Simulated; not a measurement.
Species: Ru3+. Configuration: [Kr] 4d4 5d1 (not the ground configuration). Calculated with a radial shooting solver on a logarithmic mesh with Libxc functionals: scalar-relativistic Kohn-Sham, BLYP, spin-polarised, spherical densities, finite nucleus; open shells are filled with parallel spins first (spin-orbit coupling, left out, can overturn this in heavy ions); Fermi nuclear charge, rms radius 4.4809 fm.

Normalised radial functions P(r) = r R(r), r in bohr:

| r | 3d down | 4s up | 4s down |
|---|---|---|---|
| 0.001145 | 0.0000 | 0.0448 | 0.0451 |
| 0.00154 | 0.0000 | 0.0582 | 0.0586 |
| 0.002054 | 0.0000 | 0.0746 | 0.0752 |
| 0.002761 | 0.0001 | 0.0956 | 0.0963 |
| 0.003712 | 0.0001 | 0.1209 | 0.1218 |
| 0.004951 | 0.0003 | 0.1495 | 0.1506 |
| 0.006657 | 0.0006 | 0.1819 | 0.1832 |
| 0.00895 | 0.0015 | 0.2142 | 0.2157 |
| 0.01203 | 0.0033 | 0.2403 | 0.2420 |
| 0.01605 | 0.0073 | 0.2505 | 0.2523 |
| 0.02158 | 0.0162 | 0.2314 | 0.2331 |
| 0.02901 | 0.0351 | 0.1661 | 0.1673 |
| 0.03869 | 0.0723 | 0.0469 | 0.0472 |
| 0.05202 | 0.1457 | -0.1271 | -0.1280 |
| 0.06994 | 0.2782 | -0.3109 | -0.3131 |
| 0.09328 | 0.4886 | -0.4137 | -0.4166 |
| 0.1254 | 0.7994 | -0.3311 | -0.3333 |
| 0.1686 | 1.1720 | -0.0088 | -0.0085 |
| 0.2267 | 1.5017 | 0.4233 | 0.4267 |
| 0.3024 | 1.6341 | 0.6420 | 0.6463 |
| 0.4065 | 1.4679 | 0.3697 | 0.3706 |
| 0.5465 | 1.0412 | -0.3387 | -0.3443 |
| 0.729 | 0.5649 | -0.9886 | -0.9955 |
| 0.9801 | 0.2114 | -1.1493 | -1.1483 |
| 1.318 | 0.0500 | -0.7952 | -0.7897 |
| 1.757 | 0.0070 | -0.3507 | -0.3490 |
| 2.363 | 0.0004 | -0.0891 | -0.0907 |
| 3.177 | 0.0000 | -0.0117 | -0.0123 |
| 4.271 | 0.0000 | -0.0007 | -0.0007 |
| 5.697 | 0.0000 | 0.0000 | 0.0000 |
| 7.659 | 0.0000 | 0.0000 | 0.0000 |
| 10.3 | 0.0000 | 0.0000 | 0.0000 |

3d down: eigenvalue -316.84 eV, 0 radial nodes, <r> = 0.384 bohr, 90 % of the charge inside 0.611 bohr. 4s up: eigenvalue -120.16 eV, 3 radial nodes at r = 0.0422, 0.170, 0.480 bohr, <r> = 1.00 bohr, 90 % of the charge inside 1.45 bohr. 4s down: eigenvalue -116.86 eV, 3 radial nodes at r = 0.0422, 0.170, 0.480 bohr, <r> = 1.00 bohr, 90 % of the charge inside 1.45 bohr.

The run behind this took 0.23 s (wall time) on one thread (processor not recorded).
